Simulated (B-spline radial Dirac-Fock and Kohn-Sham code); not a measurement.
## 2p3/2 emission of Cf⁶⁺

System: the Cf⁶⁺ ion, configuration 1s2 2s2 2p6 3s2 3p6 3d10 4s2 4p6 4d10 4f14 5s2 5p6 5d10 5f6 6s2 6p6.

Level of theory: a relativistic independent-particle model: LDA orbitals of the hole state, radiative multipoles to third order, Auger rates from the Coulomb interaction with a continuum orbital, Dirac-Fock energies; a radial atomic solver.

```tsv
line	multipole	energy (eV)	width (meV)	share (%)
L3-M1	E1	13135.7	238	4.94
L3-M2	E2	13549.9	3.16	0.0656
L3-M3	E2	14778.1	2.90	0.0603
L3-M4	E1	15418.3	363	7.54
L3-M5	E1	15655.1	3180	66.2
L3-N1	E1	18083.7	61.6	1.28
L3-N4	E1	18909.0	74.5	1.55
L3-N5	E1	18968.8	689	14.3
L3-N6	E2	19366.9	1.23	0.0255
L3-N7	E2	19382.7	6.72	0.140
L3-O1	E1	19484.8	16.8	0.349
L3-O4	E1	19769.4	16.0	0.332
L3-O5	E1	19782.3	148	3.09
L3-P1	E1	19859.6	3.93	0.0816
```

The listed lines hold 99.9 % of the radiative rate. The radiative width is 4.81 eV in the length form and 4.88 eV in the velocity form; the two differ because the transition energies are not eigenvalue differences of the potential that gave the orbitals.

Values without a named source are computed, but for edge energies of neutral atoms, which are taken from tables.
